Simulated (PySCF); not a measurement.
BFH₄O, neutral, multiplicity 1. Atoms are numbered in the order given.

```xyz
7

B     -0.6712     0.3189     0.0000
H     -1.2755     0.2622     1.0416
H     -1.2755     0.2622    -1.0416
F      0.4224     1.1587     0.0000
O      0.0943    -1.2495     0.0000
H      0.6753    -1.2755     0.7746
H      0.6753    -1.2755    -0.7746
```

Geometry: r2SCAN-D4/def2-TZVP.

Level of theory: PBE/def2-TZVPD (PySCF).

```json
{
  "total_energy": "-202.22907 hartree",
  "point_group": "Cs",
  "highest_occupied_level": "-6.58 eV",
  "lowest_empty_level": "-1.56 eV",
  "orbital_gap": "5.02 eV",
  "dipole_moment": "3.92 D",
  "quadrupole, principal values (traceless, Buckingham form, about the centre of nuclear charge)": "-6.39, 1.52, 4.87 D·Å",
  "mean_static_polarisability": "28.6 bohr³ (4.23 Å³)",
  "polarisability_principal_values": "26.8, 28.4, 30.5 bohr³"
}
```
